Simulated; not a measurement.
Tb4+, 61 electrons, occupied as [Kr] 4d10 4f7 5s2 5p5 5d1 (not the ground configuration).

All-electron calculation, non-relativistic Kohn-Sham, LDA (Slater exchange, Perdew-Zunger correlation), spin-polarised, spherical densities, point nucleus; open shells are filled with parallel spins first (spin-orbit coupling, left out, can overturn this in heavy ions); relativity is left out, which matters for an element this heavy. Program: a radial shooting solver on a logarithmic mesh with Libxc functionals.

Energy parts (hartree):
part                       energy
total                 -11218.8105
kinetic                11214.2850
electron-nucleus      -26528.7009
Hartree                 4332.9329
exchange-correlation    -237.3275

Orbitals (lengths in bohr, moments of r in powers of bohr; r(90%) holds 90 % of the orbital's charge):
| orbital | occ. | eigenvalue (hartree) | r(90%) | <r^4> |
|---|---|---|---|---|
| 1s up | 1 | -1787.417 | 0.0415 | 1.340e-06 |
| 1s down | 1 | -1787.414 | 0.0415 | 1.340e-06 |
| 2s up | 1 | -287.2465 | 0.152 | 0.0002253 |
| 2s down | 1 | -287.2354 | 0.152 | 0.0002253 |
| 2p up | 3 | -273.7065 | 0.136 | 0.0001433 |
| 2p down | 3 | -273.6979 | 0.136 | 0.0001433 |
| 3s up | 1 | -65.09830 | 0.374 | 0.008359 |
| 3s down | 1 | -64.95750 | 0.374 | 0.008325 |
| 3p up | 3 | -59.02403 | 0.367 | 0.007626 |
| 3p down | 3 | -58.89437 | 0.366 | 0.007589 |
| 3d up | 5 | -47.66000 | 0.338 | 0.005473 |
| 3d down | 5 | -47.56276 | 0.338 | 0.005436 |
| 4s up | 1 | -14.34718 | 0.825 | 0.2017 |
| 4s down | 1 | -14.10183 | 0.826 | 0.2025 |
| 4p up | 3 | -11.95435 | 0.853 | 0.2289 |
| 4p down | 3 | -11.71072 | 0.854 | 0.2303 |
| 4d up | 5 | -7.66711 | 0.926 | 0.3145 |
| 4d down | 5 | -7.42674 | 0.928 | 0.3187 |
| 4f up | 7 | -2.36870 | 1.23 | 1.055 |
| 4f down | 0 | -2.13904 | 1.26 | 1.205 |
| 5s up | 1 | -3.27734 | 1.90 | 5.719 |
| 5s down | 1 | -3.13652 | 1.93 | 6.046 |
| 5p up | 3 | -2.57422 | 2.10 | 8.432 |
| 5p down | 2 | -2.44845 | 2.14 | 9.077 |
| 5d up | 1 | -1.49987 | 2.73 | 23.50 |
| 5d down | 0 | -1.41042 | 2.82 | 26.81 |

The highest occupied level is 5d up at -40.813 eV. The configuration is held as typed, so some empty levels lie below it. Virial ratio -V/T = 2.00040. Summed over all electrons, <r^2> = 33.64 bohr^2, which gives a Langevin (diamagnetic) susceptibility term of -26.6 x 10^-6 cm^3/mol.

Run on one thread of a shared host, so times are rough (Intel(R) Xeon(R) Platinum 8375C CPU @ 2.90GHz): 0.21 s of CPU time, 0.21 s wall, 14 iterations on 2476 mesh points.
